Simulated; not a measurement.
Results of a calculation; reference values are marked as such.
Correlation energies from several functionals, in hartree. Species: Cn [Rn] 5f14 6d10 7s2; As [Ar] 3d10 4s2 4p3. Level of theory: non-relativistic Kohn-Sham, PBE, spin-polarised, spherical densities, point nucleus (a radial shooting solver on a logarithmic mesh with Libxc functionals). Every spin shell is full or empty, so the densities are truly spherical. Functionals are evaluated on that one density, not self-consistently.

functional       Cn       As
PW92        -12.205  -2.9270
Wigner      -6.0869  -1.6709
LYP         -6.2578  -1.5567
AM05        -11.581  -2.7020
OP (B88)    -6.1745  -1.4963
TPSS        -7.4158  -1.5608
revTPSS     -7.4677  -1.5859
r2SCAN      -7.4756  -1.5802

Cost: of two timed runs behind this, the shorter took 0.17 s of wall time and the longer 0.32 s, on one thread (processor not recorded).
